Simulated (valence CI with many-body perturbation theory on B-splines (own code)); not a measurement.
**Forbidden lines of Mc66+**

Method: configuration interaction combined with many-body perturbation theory (CI+MBPT): three valence electrons over a frozen Dirac-Fock core [Kr] 4d10, a basis of 7 s, 7 p, 7 d, 7 f, 4 g, 2 h functions for each j, with the one-electron correlation potential Σ1, the two-electron term Σ2, the three-electron term Σ3, Breit, model QED; selected CI, second order for the rest, scaled by the run's own slope (own B-spline code, finite nucleus).

The last digits are not significant, and no measured levels were compared; by estimate large intervals hold to a few tenths of a per cent, small ones and those within an open d or f shell to about a per cent. The list stops below the first excitations out of the core. Only levels of the ground parity were solved; by the run's estimate the other parity begins above the list, which can be wrong where configurations are misplaced. The start configuration was taken from a lighter ion of the sequence.

Lines 1 to 50 of 120 in falling wavelength, among levels below 345.11 eV, chosen from the decays that carry over 1 % of a level's rate. Wavelengths and rates use the calculated energies. Electric multipoles are in the length gauge, E1 and E2 with the static RPA response of the core. S is in atomic units (e²a₀⁴ for E2 and M2, e²a₀⁶ for E3), for M1 in squared Bohr magnetons. Weak lines are less certain than strong ones. Lines between different terms over intervals too small for the method are left out, as are lines whose strength nearly cancels. The highest levels of a list are the least certain.

Levels are named by their leading jj configuration (3d3/2^4 stands for four electrons in 3d with j = 3/2), which in mixed levels can hold well under half, so a name can repeat and another be missing. Letters in brackets count levels of one name in rising energy.

```tsv
λ vac (nm)	Upper	Lower	Type	A (s⁻¹)	S (a.u.)
266.4	(4f5/2^2 4f7/2) J=15/2	(4f5/2^2 4f7/2) J=13/2	M1	3.21e+02	3.60e+00
260.9	(4f5/2^2 4f7/2) J=9/2 [b]	(4f5/2^2 4f7/2) J=11/2 [b]	M1	3.29e+02	2.16e+00
174.5	(4f5/2^3) J=5/2	(4f5/2^3) J=3/2	M1	3.31e+01	3.92e-02
161.0	(4f5/2^2 4f7/2) J=9/2 [b]	(4f5/2^2 4f7/2) J=7/2 [b]	M1	2.01e+03	3.11e+00
139.1	(4f5/2^2 4f7/2) J=11/2 [b]	(4f5/2^2 4f7/2) J=13/2	M1	5.82e+02	6.97e-01
132.3	(4f5/2^2 4f7/2) J=13/2	(4f5/2^2 4f7/2) J=11/2 [a]	M1	4.38e+03	5.26e+00
94.89	(4f5/2^2 4f7/2) J=11/2 [b]	(4f5/2^2 4f7/2) J=9/2 [a]	M1	1.27e+03	4.82e-01
72.97	(4f5/2^2 4f7/2) J=7/2 [c]	(4f5/2^2 4f7/2) J=9/2 [b]	M1	4.21e+03	4.85e-01
69.58	(4f5/2^2 4f7/2) J=9/2 [b]	(4f5/2^2 4f7/2) J=9/2 [a]	M1	2.35e+03	2.94e-01
69.53	(4f5/2^3) J=5/2	(4f5/2^3) J=9/2	E2	4.36e+00	3.80e-03
67.80	(4f5/2^2 4f7/2) J=11/2 [b]	(4f5/2^2 4f7/2) J=11/2 [a]	M1	1.51e+03	2.10e-01
56.04	(4f5/2^2 4f7/2) J=7/2 [c]	(4f5/2^2 4f7/2) J=5/2 [b]	M1	2.03e+04	1.06e+00
53.81	(4f5/2^2 4f7/2) J=9/2 [b]	(4f5/2^2 4f7/2) J=11/2 [a]	M1	6.11e+02	3.53e-02
50.21	(4f5/2^2 4f7/2) J=7/2 [c]	(4f5/2^2 4f7/2) J=7/2 [b]	M1	3.28e+03	1.23e-01
48.99	(4f5/2 4f7/2^2) J=5/2 [c]	(4f5/2 4f7/2^2) J=3/2 [b]	M1	3.10e+04	8.11e-01
40.79	(4f5/2^2 4f7/2) J=7/2 [c]	(4f5/2^2 4f7/2) J=5/2 [a]	M1	9.61e+03	1.93e-01
37.33	(4f5/2 4f7/2^2) J=5/2 [b]	(4f5/2^2 4f7/2) J=7/2 [c]	M1	3.04e+04	3.52e-01
35.43	(4f5/2 4f7/2^2) J=7/2 [b]	(4f5/2^2 4f7/2) J=7/2 [c]	M1	2.10e+05	2.77e+00
31.92	(4f7/2^3) J=15/2	(4f5/2 4f7/2^2) J=17/2	M1	3.53e+04	6.81e-01
31.46	(4f5/2 4f7/2^2) J=9/2 [c]	(4f5/2^2 4f7/2) J=7/2 [c]	M1	5.45e+04	6.29e-01
30.23	(4f5/2^2 4f7/2) J=5/2 [a]	(4f5/2^3) J=5/2	M1	9.71e+04	5.97e-01
29.94	(4f5/2^2 4f7/2) J=7/2 [a]	(4f5/2^3) J=5/2	M1	3.68e+04	2.93e-01
29.91	(4f5/2^2 4f7/2) J=3/2 [a]	(4f5/2^3) J=5/2	M1	6.35e+04	2.52e-01
29.44	(4f5/2 4f7/2^2) J=11/2 [a]	(4f5/2^2 4f7/2) J=11/2 [b]	M1	7.63e+04	8.66e-01
29.10	(4f5/2 4f7/2^2) J=9/2 [b]	(4f5/2^2 4f7/2) J=9/2 [b]	M1	3.17e+05	2.90e+00
28.40	(4f5/2 4f7/2^2) J=7/2 [c]	(4f5/2^2 4f7/2) J=7/2 [c]	M1	2.57e+05	1.75e+00
28.40	(4f5/2 4f7/2^2) J=13/2 [a]	(4f5/2^2 4f7/2) J=13/2	M1	2.44e+05	2.89e+00
27.94	(4f5/2 4f7/2^2) J=3/2 [a]	(4f5/2^2 4f7/2) J=3/2 [b]	M1	4.30e+04	1.39e-01
27.84	(4f5/2 4f7/2^2) J=3/2 [a]	(4f5/2^2 4f7/2) J=5/2 [b]	M1	1.20e+05	3.83e-01
27.25	(4f5/2 4f7/2^2) J=11/2 [b]	(4f5/2^2 4f7/2) J=9/2 [b]	M1	2.42e+05	2.18e+00
27.23	(4f5/2 4f7/2^2) J=7/2 [a]	(4f5/2^2 4f7/2) J=7/2 [b]	M1	1.60e+05	9.55e-01
26.82	(4f5/2 4f7/2^2) J=15/2	(4f5/2^2 4f7/2) J=15/2	M1	5.83e+05	6.67e+00
26.54	(4f5/2^2 4f7/2) J=7/2 [b]	(4f5/2^3) J=5/2	M1	1.18e+06	6.56e+00
26.03	(4f5/2 4f7/2^2) J=5/2 [a]	(4f5/2^2 4f7/2) J=3/2 [b]	M1	1.25e+05	4.92e-01
25.77	(4f5/2^2 4f7/2) J=5/2 [a]	(4f5/2^3) J=3/2	M1	8.80e+05	3.35e+00
25.58	(4f7/2^3) J=9/2	(4f5/2 4f7/2^2) J=9/2 [b]	M1	1.28e+05	7.95e-01
25.54	(4f5/2^2 4f7/2) J=3/2 [a]	(4f5/2^3) J=3/2	M1	8.59e+05	2.12e+00
25.52	(4f7/2^3) J=15/2	(4f5/2 4f7/2^2) J=15/2	M1	7.09e+05	6.99e+00
25.39	(4f7/2^3) J=11/2	(4f5/2 4f7/2^2) J=13/2 [b]	M1	9.57e+04	6.98e-01
25.39	(4f5/2 4f7/2^2) J=9/2 [a]	(4f5/2^2 4f7/2) J=7/2 [a]	M1	4.86e+05	2.95e+00
25.22	(4f7/2^3) J=11/2	(4f5/2 4f7/2^2) J=11/2 [b]	M1	5.41e+05	3.86e+00
25.20	(4f5/2^2 4f7/2) J=11/2 [a]	(4f5/2^3) J=9/2	M1	1.72e+06	1.22e+01
25.16	(4f5/2^2 4f7/2) J=5/2 [b]	(4f5/2^3) J=5/2	M1	6.84e+05	2.42e+00
25.07	(4f5/2^2 4f7/2) J=3/2 [b]	(4f5/2^3) J=5/2	M1	3.86e+05	9.01e-01
24.67	(4f5/2 4f7/2^2) J=11/2 [b]	(4f5/2^2 4f7/2) J=11/2 [b]	M1	6.89e+05	4.60e+00
24.65	(4f5/2 4f7/2^2) J=9/2 [b]	(4f5/2^2 4f7/2) J=7/2 [b]	M1	1.38e+06	7.67e+00
24.64	(4f5/2 4f7/2^2) J=1/2	(4f5/2^2 4f7/2) J=3/2 [b]	M1	1.06e+06	1.17e+00
24.62	(4f5/2 4f7/2^2) J=5/2 [a]	(4f5/2^2 4f7/2) J=7/2 [b]	M1	1.96e+05	6.50e-01
24.60	(4f5/2 4f7/2^2) J=1/2	(4f5/2^2 4f7/2) J=1/2	M1	1.32e+05	1.46e-01
24.50	(4f5/2 4f7/2^2) J=13/2 [b]	(4f5/2^2 4f7/2) J=11/2 [b]	M1	3.06e+05	2.34e+00
```

The calculation behind this took 37 s of wall time on one thread of Intel Xeon at 2.3 GHz. The host was shared with other jobs.
